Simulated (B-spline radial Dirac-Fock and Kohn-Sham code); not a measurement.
# Electron momentum distribution of U³⁴⁺: Compton profiles

System: uranium as U³⁴⁺, configuration 1s2 2s2 2p6 3s2 3p6 3d10 4s2 4p6 4d10 4f12.

Calculated with a B-spline atomic structure program, using the impulse approximation on Dirac-Fock orbitals of the configuration average with a finite nucleus. pz is in atomic units of momentum; subshell profiles are per electron, for a selection of subshells; open shells are spread over both j values by their weights.

| pz | J total | J 3p1/2 | J 3d3/2 | J 4p3/2 | J 4f7/2 |
| --- | --- | --- | --- | --- | --- |
| 0 | 2.513 | 0.0339 | 0.0242 | 0.0768 | 0.0444 |
| 0.68 | 2.504 | 0.0339 | 0.0242 | 0.0768 | 0.0444 |
| 1 | 2.495 | 0.0339 | 0.0242 | 0.0767 | 0.0444 |
| 1.5 | 2.472 | 0.0339 | 0.0242 | 0.0762 | 0.0444 |
| 2.2 | 2.424 | 0.0338 | 0.0242 | 0.0742 | 0.0444 |
| 3.2 | 2.318 | 0.0337 | 0.0242 | 0.0674 | 0.0443 |
| 4.6 | 2.097 | 0.0331 | 0.0242 | 0.0502 | 0.0436 |
| 6.8 | 1.632 | 0.0307 | 0.0240 | 0.0214 | 0.0387 |
| 10 | 1.018 | 0.0241 | 0.0226 | 0.00650 | 0.0243 |
| 15 | 0.5228 | 0.0117 | 0.0174 | 0.00513 | 0.00761 |
| 22 | 0.2477 | 0.00277 | 0.00877 | 0.00113 | 0.00121 |
| 32 | 0.1046 | 0.00124 | 0.00243 | 0.000409 | 0.000101 |
| 47 | 0.03819 | 0.000943 | 0.000337 | 0.000251 | 4.30e-06 |
| 68 | 0.01375 | 0.000336 | 3.08e-05 | 6.06e-05 | < 1e-6 |
| 100 | 0.004614 | 6.92e-05 | 1.88e-06 | 7.71e-06 | < 1e-6 |
| 150 | 0.001316 | 1.07e-05 | < 1e-6 | < 1e-6 | < 1e-6 |

J(0) = 2.513. The 4d5/2 subshell gives the largest part, 14 %.

Mean momentum ⟨p⟩ by subshell (a.u.): 1s1/2 111, 2s1/2 39.6, 2p1/2 51.3, 2p3/2 41.3, 3s1/2 19.7, 3p1/2 23.4, 3p3/2 20.4, 3d3/2 24.5, 3d5/2 23.6, 4s1/2 10.7, 4p1/2 12.1, 4p3/2 10.9, 4d3/2 12.3, 4d5/2 12.0, 4f5/2 13.3, 4f7/2 13.1.
